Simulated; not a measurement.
Reactions of `CC(=O)OB(F)F`.

Calculated with an electronic-structure code (gas phase, PBE0-D4/def2-TZVP geometries, no zero-point term in ΔE). CCSD(T)/CBS adds triple-zeta CCSD(T) − MP2 to the extrapolated MP2 energy (def2 sets, frozen cores). This one scheme is used for every species. Functionals use def2-TZVPP. Each species was taken in one conformer, which may not be the lowest.

| reaction | CCSD/CBS(def2) (eV) | HF/CBS(def2) (eV) | ωB97M-V (eV) | CCSD(T)/CBS(def2) (eV) |
| --- | --- | --- | --- | --- |
| `CC(=O)OB(F)F` + `C=C[Si](F)(Cl)Cl` → `C=CB(F)F` + `CC(=O)O[Si](F)(Cl)Cl` | -0.11 | -0.11 | -0.10 | -0.12 |
| `CC(=O)OB(F)F` + `CO[SiH2]C[SiH3]` → `FB(F)C[SiH3]` + `CO[SiH2]OC(C)=O` | -0.25 | -0.22 | -0.24 | -0.25 |
| `CC(=O)OB(F)F` + `C=CCO` → `C=CCOC(C)=O` + `OB(F)F` | -0.52 | -0.45 | -0.52 | -0.54 |
| `CC(=O)OB(F)F` + CH₃SH → `CSB(F)F` + `CC(=O)O` | 0.27 | 0.46 | 0.23 | 0.23 |
| `CC(=O)OB(F)F` + `C[SiH2]OC(C)=O` → `CB(F)OC(C)=O` + `CC(=O)O[SiH2]F` | -0.22 | -0.17 | -0.20 | -0.22 |
| `CC(=O)OB(F)F` + HCl → `FB(F)Cl` + `CC(=O)O` | 0.17 | 0.24 | 0.11 | 0.14 |
| `CC(=O)OB(F)F` + `CNC` → `CN(C)B(F)F` + `CC(=O)O` | -0.37 | -0.23 | -0.39 | -0.39 |
| `CC(=O)OB(F)F` + `FCN[SiH3]` → `CC(=O)OBF` + `FCN[SiH2]F` | -0.24 | -0.21 | -0.20 | -0.24 |
| `CC(=O)OB(F)F` + HCl → `CC(=O)Cl` + `OB(F)F` | 0.02 | 0.19 | 0.02 | -0.02 |

Largest T1 diagnostic: 0.015, for `CC(=O)OBF`.

Wall times of runs on species here: PBE0-D4/def2-TZVP vibrational analysis (17 runs), 1.5 s to 4.9 min each. They ran on 2 to 4 threads of various AMD EPYC, Arm Neoverse and Intel Xeon processors (where recorded), plus one NVIDIA H100 GPU for 2 of the runs. Some shared hosts and GPUs; development build.
